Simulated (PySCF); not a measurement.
Level of theory: PBE-D3(BJ)/def2-TZVP // PBE0-D3(BJ)/def2-TZVP (PySCF). All species are isolated molecules in the gas phase. One relaxed conformer stands for a flexible species; it need not be the lowest. Excitations are Tamm–Dancoff values on a coarser integration grid. The basis has no diffuse functions, so Rydberg states are missing or too high.

Reference species (SMILES): `C/C=C\[SiH3]` (neutral, multiplicity 1).

```
Quantity               Result
-------------------  --------
HOMO                 -6.41 eV
LUMO                 -1.38 eV
T1 excitation (TDA)   4.17 eV
```

Changed species: `C=[SiH]CC` (C–Si–C–C torsion 0°).

Task: What does the change do to the HOMO, LUMO and T1 excitation (TDA)?

Result: the HOMO goes up by 1.17 eV, to -5.24 eV; the LUMO drops by 0.08 eV, to -1.46 eV; the T1 excitation (TDA) falls by 1.26 eV, to 2.91 eV.
